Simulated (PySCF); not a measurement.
PySCF input for C₂H₉FSi₂, SMILES C[C@H]([SiH3])[SiH2]F, r2SCAN/def2-TZVP. Coordinates come from a PBE0-D3(BJ)/def2-SVP optimisation. The structure was generated by enumeration; whether it is a known compound was not checked. Other conformers were not sampled.

```python
import numpy as np
from pyscf import gto, scf, dft, lo
from pyscf.data import radii
from pyscf.prop.polarizability import rks as pol

mol = gto.M(
    atom='''
    C     0.70223447    1.67086310    0.15728481
    C     0.33092167    0.21760774    0.49263590
    Si    1.79873726   -0.95356850    0.26926532
    Si   -1.17423435   -0.34735235   -0.45741598
    F    -2.38418631    0.71470176   -0.19130198
    H    -0.14613716    2.35144765    0.32846847
    H     0.99818163    1.77667864   -0.89937156
    H     1.54490735    2.02932632    0.76975486
    H     0.05229021    0.13602474    1.56121922
    H     1.42772937   -2.35225075    0.64664520
    H     2.93611439   -0.50256174    1.12896785
    H     2.25151743   -0.94800527   -1.15666134
    H    -0.91189437   -0.35384485   -1.92565639
    H    -1.63700957   -1.68706400    0.00293649
    ''',
    basis='def2-TZVP',
    charge=0,
    spin=0,
    max_memory=1600,
    verbose=4,
)
mf = dft.RKS(mol, xc='r2scan').density_fit(auxbasis='def2-universal-jkfit')
mf.grids.level = 4
mf.conv_tol = 1e-10
mf.max_cycle = 100
mf.kernel()
mf.analyze()

# [left out here: the lines that compute and print the populations, bond orders and multipoles]
```

Program output:

```
[...]
MO #179 energy= 3.38155781174348   occ= 0
MO #180 energy= 3.41593686473847   occ= 0
MO #181 energy= 3.4278662181969    occ= 0
MO #182 energy= 3.47085309355257   occ= 0
MO #183 energy= 3.54047701680042   occ= 0
MO #184 energy= 3.55180952934466   occ= 0
MO #185 energy= 3.66638177096984   occ= 0
MO #186 energy= 3.72559818921859   occ= 0
MO #187 energy= 3.75620343530696   occ= 0
MO #188 energy= 3.8387479882407    occ= 0
MO #189 energy= 3.88023428474278   occ= 0
MO #190 energy= 4.02128571408906   occ= 0
MO #191 energy= 4.06655704879188   occ= 0
MO #192 energy= 4.08312555962982   occ= 0
MO #193 energy= 4.13111236182095   occ= 0
MO #194 energy= 4.32659613711036   occ= 0
MO #195 energy= 4.46859314588515   occ= 0
MO #196 energy= 4.47358921887046   occ= 0
MO #197 energy= 4.58408999646197   occ= 0
MO #198 energy= 4.90755788291283   occ= 0
MO #199 energy= 6.16591479708353   occ= 0
MO #200 energy= 6.22013224696891   occ= 0
MO #201 energy= 6.24829348436999   occ= 0
MO #202 energy= 6.28721734113983   occ= 0
MO #203 energy= 6.49750199086955   occ= 0
MO #204 energy= 6.54907797601257   occ= 0
MO #205 energy= 6.97642706220538   occ= 0
MO #206 energy= 6.97778573568298   occ= 0
MO #207 energy= 6.99366439473368   occ= 0
MO #208 energy= 7.00012304963152   occ= 0
MO #209 energy= 7.02467313748888   occ= 0
MO #210 energy= 7.05203200215723   occ= 0
MO #211 energy= 7.28429946086322   occ= 0
MO #212 energy= 8.39607261171519   occ= 0
MO #213 energy= 8.40672219988836   occ= 0
MO #214 energy= 8.65079963726751   occ= 0
MO #215 energy= 8.67431967024092   occ= 0
MO #216 energy= 8.83514021804466   occ= 0
MO #217 energy= 11.1145315130237   occ= 0
MO #218 energy= 11.4225276661995   occ= 0
MO #219 energy= 22.2768785700965   occ= 0
MO #220 energy= 22.3112774099096   occ= 0
MO #221 energy= 56.9933438078484   occ= 0
 ** Mulliken pop on meta-lowdin orthogonal AOs  **
 ** Mulliken pop  **
pop of  0 C 1s            1.99991
pop of  0 C 2s            1.03973
pop of  0 C 3s            0.00196
pop of  0 C 4s            0.00085
pop of  0 C 5s            0.00002
pop of  0 C 2px           1.13045
pop of  0 C 2py           1.01934
pop of  0 C 2pz           1.12724
pop of  0 C 3px           0.00187
pop of  0 C 3py           0.00239
pop of  0 C 3pz           0.00186
pop of  0 C 4px           0.00063
pop of  0 C 4py           0.00043
pop of  0 C 4pz           0.00026
pop of  0 C 3dxy          0.00082
pop of  0 C 3dyz          0.00023
pop of  0 C 3dz^2         0.00110
pop of  0 C 3dxz          0.00068
pop of  0 C 3dx2-y2       0.00081
pop of  0 C 4dxy          0.00037
pop of  0 C 4dyz          0.00016
pop of  0 C 4dz^2         0.00020
pop of  0 C 4dxz          0.00022
pop of  0 C 4dx2-y2       0.00013
pop of  0 C 4f-3          0.00053
pop of  0 C 4f-2          0.00006
pop of  0 C 4f-1          0.00004
pop of  0 C 4f+0          0.00065
pop of  0 C 4f+1          0.00044
pop of  0 C 4f+2          0.00005
pop of  0 C 4f+3          0.00017
pop of  1 C 1s            1.99991
pop of  1 C 2s            1.09200
pop of  1 C 3s            0.00095
pop of  1 C 4s            0.00294
pop of  1 C 5s            0.00023
pop of  1 C 2px           1.21954
pop of  1 C 2py           1.08031
pop of  1 C 2pz           1.14349
pop of  1 C 3px           0.00092
pop of  1 C 3py           0.00141
pop of  1 C 3pz           0.00135
pop of  1 C 4px           0.00191
pop of  1 C 4py           0.00079
pop of  1 C 4pz           0.00078
pop of  1 C 3dxy          0.00138
pop of  1 C 3dyz          0.00112
pop of  1 C 3dz^2         0.00061
pop of  1 C 3dxz          0.00070
pop of  1 C 3dx2-y2       0.00038
pop of  1 C 4dxy          0.00024
pop of  1 C 4dyz          0.00024
pop of  1 C 4dz^2         0.00049
pop of  1 C 4dxz          0.00016
pop of  1 C 4dx2-y2       0.00041
pop of  1 C 4f-3          0.00052
pop of  1 C 4f-2          0.00008
pop of  1 C 4f-1          0.00004
pop of  1 C 4f+0          0.00076
pop of  1 C 4f+1          0.00041
pop of  1 C 4f+2          0.00005
pop of  1 C 4f+3          0.00023
pop of  2 Si 1s           1.99998
pop of  2 Si 2s           1.99976
pop of  2 Si 3s           1.07325
pop of  2 Si 4s           0.00249
pop of  2 Si 5s           0.00015
pop of  2 Si 2px          1.99989
pop of  2 Si 2py          1.99989
pop of  2 Si 2pz          1.99989
pop of  2 Si 3px          0.76573
pop of  2 Si 3py          0.78482
pop of  2 Si 3pz          0.84165
pop of  2 Si 4px          0.00690
pop of  2 Si 4py          0.00732
pop of  2 Si 4pz          0.00770
pop of  2 Si 5px          0.00051
pop of  2 Si 5py          0.00054
pop of  2 Si 5pz          0.00033
pop of  2 Si 6px          0.00006
pop of  2 Si 6py          0.00005
pop of  2 Si 6pz          0.00003
pop of  2 Si 3dxy         0.00546
pop of  2 Si 3dyz         0.00231
pop of  2 Si 3dz^2        0.00687
pop of  2 Si 3dxz         0.00525
pop of  2 Si 3dx2-y2      0.00481
pop of  2 Si 4dxy         0.00101
pop of  2 Si 4dyz         0.00052
pop of  2 Si 4dz^2        0.00159
pop of  2 Si 4dxz         0.00228
pop of  2 Si 4dx2-y2      0.00253
pop of  2 Si 4f-3         0.00048
pop of  2 Si 4f-2         0.00009
pop of  2 Si 4f-1         0.00005
pop of  2 Si 4f+0         0.00051
pop of  2 Si 4f+1         0.00052
pop of  2 Si 4f+2         0.00021
pop of  2 Si 4f+3         0.00026
pop of  3 Si 1s           1.99998
pop of  3 Si 2s           1.99976
pop of  3 Si 3s           0.99969
pop of  3 Si 4s           0.00486
pop of  3 Si 5s           0.00026
pop of  3 Si 2px          1.99990
pop of  3 Si 2py          1.99990
pop of  3 Si 2pz          1.99990
pop of  3 Si 3px          0.53272
pop of  3 Si 3py          0.63233
pop of  3 Si 3pz          0.78723
pop of  3 Si 4px          0.00988
pop of  3 Si 4py          0.01016
pop of  3 Si 4pz          0.01044
pop of  3 Si 5px          0.00149
pop of  3 Si 5py          0.00102
pop of  3 Si 5pz          0.00049
pop of  3 Si 6px          0.00011
pop of  3 Si 6py          0.00007
pop of  3 Si 6pz          0.00005
pop of  3 Si 3dxy         0.00529
pop of  3 Si 3dyz         0.00668
pop of  3 Si 3dz^2        0.00898
pop of  3 Si 3dxz         0.00925
pop of  3 Si 3dx2-y2      0.01409
pop of  3 Si 4dxy         0.00431
pop of  3 Si 4dyz         0.00071
pop of  3 Si 4dz^2        0.00376
pop of  3 Si 4dxz         0.00137
pop of  3 Si 4dx2-y2      0.00249
pop of  3 Si 4f-3         0.00068
pop of  3 Si 4f-2         0.00027
pop of  3 Si 4f-1         0.00018
pop of  3 Si 4f+0         0.00093
pop of  3 Si 4f+1         0.00040
pop of  3 Si 4f+2         0.00014
pop of  3 Si 4f+3         0.00073
pop of  4 F 1s            1.99996
pop of  4 F 2s            1.85008
pop of  4 F 3s            0.00149
pop of  4 F 4s            0.00046
pop of  4 F 5s            0.00004
pop of  4 F 2px           1.84773
pop of  4 F 2py           1.86510
pop of  4 F 2pz           1.92714
pop of  4 F 3px           0.00128
pop of  4 F 3py           0.00161
pop of  4 F 3pz           0.00249
pop of  4 F 4px           0.00079
pop of  4 F 4py           0.00071
pop of  4 F 4pz           0.00030
pop of  4 F 3dxy          0.00302
pop of  4 F 3dyz          0.00084
pop of  4 F 3dz^2         0.00104
pop of  4 F 3dxz          0.00110
pop of  4 F 3dx2-y2       0.00169
pop of  4 F 4dxy          0.00056
pop of  4 F 4dyz          0.00014
pop of  4 F 4dz^2         0.00019
pop of  4 F 4dxz          0.00019
pop of  4 F 4dx2-y2       0.00027
pop of  4 F 4f-3          0.00008
pop of  4 F 4f-2          0.00004
pop of  4 F 4f-1          0.00002
pop of  4 F 4f+0          0.00002
pop of  4 F 4f+1          0.00003
pop of  4 F 4f+2          0.00001
pop of  4 F 4f+3          0.00006
pop of  5 H 1s            0.87026
pop of  5 H 2s            0.00438
pop of  5 H 3s            0.00235
pop of  5 H 2px           0.00040
pop of  5 H 2py           0.00036
pop of  5 H 2pz           0.00010
pop of  6 H 1s            0.87914
pop of  6 H 2s            0.00366
pop of  6 H 3s            0.00224
pop of  6 H 2px           0.00014
pop of  6 H 2py           0.00010
pop of  6 H 2pz           0.00061
pop of  7 H 1s            0.87642
pop of  7 H 2s            0.00391
pop of  7 H 3s            0.00223
pop of  7 H 2px           0.00038
pop of  7 H 2py           0.00020
pop of  7 H 2pz           0.00026
pop of  8 H 1s            0.86021
pop of  8 H 2s            0.00394
pop of  8 H 3s            0.00220
pop of  8 H 2px           0.00028
pop of  8 H 2py           0.00012
pop of  8 H 2pz           0.00057
pop of  9 H 1s            1.08430
pop of  9 H 2s            0.00309
pop of  9 H 3s            0.00052
pop of  9 H 2px           0.00025
pop of  9 H 2py           0.00306
pop of  9 H 2pz           0.00023
pop of  10 H 1s           1.08156
pop of  10 H 2s           0.00314
pop of  10 H 3s           0.00051
pop of  10 H 2px          0.00193
pop of  10 H 2py          0.00037
pop of  10 H 2pz          0.00115
pop of  11 H 1s           1.08788
pop of  11 H 2s           0.00294
pop of  11 H 3s           0.00058
pop of  11 H 2px          0.00034
pop of  11 H 2py          0.00002
pop of  11 H 2pz          0.00321
pop of  12 H 1s           1.11205
pop of  12 H 2s           0.00342
pop of  12 H 3s           0.00094
pop of  12 H 2px          0.00024
pop of  12 H 2py          0.00012
pop of  12 H 2pz          0.00426
pop of  13 H 1s           1.10775
pop of  13 H 2s           0.00361
pop of  13 H 3s           0.00088
pop of  13 H 2px          0.00074
pop of  13 H 2py          0.00331
pop of  13 H 2pz          0.00053
 [note: PySCF takes these on meta-Lowdin orbitals]
 ** Mulliken atomic charges  **
charge of    0C =     -0.33359
charge of    1C =     -0.55434
charge of    2Si =      0.47433
charge of    3Si =      0.94950
charge of    4F =     -0.50849
charge of    5H =      0.12215
charge of    6H =      0.11410
charge of    7H =      0.11659
charge of    8H =      0.13268
charge of    9H =     -0.09146
charge of   10H =     -0.08866
charge of   11H =     -0.09497
charge of   12H =     -0.12103
charge of   13H =     -0.11681
Dipole moment(X, Y, Z, Debye):  1.12475,  0.01950,  0.43287
Mulliken charges [-0.345  -0.2774  0.1822  0.5153 -0.3457  0.1328  0.12    0.1201  0.0995
 -0.0339 -0.0364 -0.0332 -0.0499 -0.0484] spin [0. 0. 0. 0. 0. 0. 0. 0. 0. 0. 0. 0. 0. 0.]
lowdin charges [-0.3123 -0.5013  0.2675  0.2142 -0.0258  0.126   0.1264  0.1227  0.1691
 -0.0347 -0.0349 -0.0352 -0.0409 -0.0409] spin [0. 0. 0. 0. 0. 0. 0. 0. 0. 0. 0. 0. 0. 0.]
meta_lowdin charges [-0.3336 -0.5543  0.4743  0.9495 -0.5085  0.1222  0.1141  0.1166  0.1327
 -0.0915 -0.0887 -0.095  -0.121  -0.1168] spin [0. 0. 0. 0. 0. 0. 0. 0. 0. 0. 0. 0. 0. 0.]
IAO charges [-0.418  -0.6934  0.6105  1.1058 -0.5409  0.1514  0.1426  0.1455  0.1604
 -0.1191 -0.1159 -0.1233 -0.1552 -0.1502] spin [0. 0. 0. 0. 0. 0. 0. 0. 0. 0. 0. 0. 0. 0.]
bond order C1-C2: Mayer 0.934, Wiberg (Lowdin) 1.268
bond order C1-Si3: Mayer 0.022, Wiberg (Lowdin) 0.172
bond order C2-Si3: Mayer 0.985, Wiberg (Lowdin) 1.126
bond order C1-Si4: Mayer 0.033, Wiberg (Lowdin) 0.174
bond order C2-Si4: Mayer 1.001, Wiberg (Lowdin) 1.123
bond order Si3-Si4: Mayer 0.068, Wiberg (Lowdin) 0.197
bond order Si4-F5: Mayer 1.048, Wiberg (Lowdin) 1.673
bond order C1-H6: Mayer 0.965, Wiberg (Lowdin) 0.897
bond order C1-H7: Mayer 0.970, Wiberg (Lowdin) 0.899
bond order C1-H8: Mayer 0.968, Wiberg (Lowdin) 0.899
bond order C2-H9: Mayer 0.897, Wiberg (Lowdin) 0.775
bond order Si3-H10: Mayer 0.949, Wiberg (Lowdin) 0.946
bond order Si3-H11: Mayer 0.944, Wiberg (Lowdin) 0.943
bond order Si3-H12: Mayer 0.943, Wiberg (Lowdin) 0.948
bond order Si4-H13: Mayer 0.933, Wiberg (Lowdin) 0.927
bond order Si4-H14: Mayer 0.938, Wiberg (Lowdin) 0.928
dipole / D [1.1248 0.0195 0.4329] traceless quadrupole (Buckingham) / D A [[-5.328   3.7824 -0.1716]
 [ 3.7824  1.807   0.4609]
 [-0.1716  0.4609  3.5211]]
ESP charges [-5.252e-01  2.000e-04  7.890e-02  4.246e-01 -2.594e-01  1.540e-01
  1.554e-01  1.496e-01  1.008e-01 -4.930e-02 -2.920e-02 -3.630e-02
 -7.420e-02 -9.010e-02]
Isotropic polarizability 76.2663279724
Polarizability anisotropy 11.3969627615
 [note: both in bohr^3; PySCF forms this anisotropy from the diagonal elements alone, so it depends on the axes; the full anisotropy is larger, since the xz element is 4.03]
```

Self-consistency was reached.
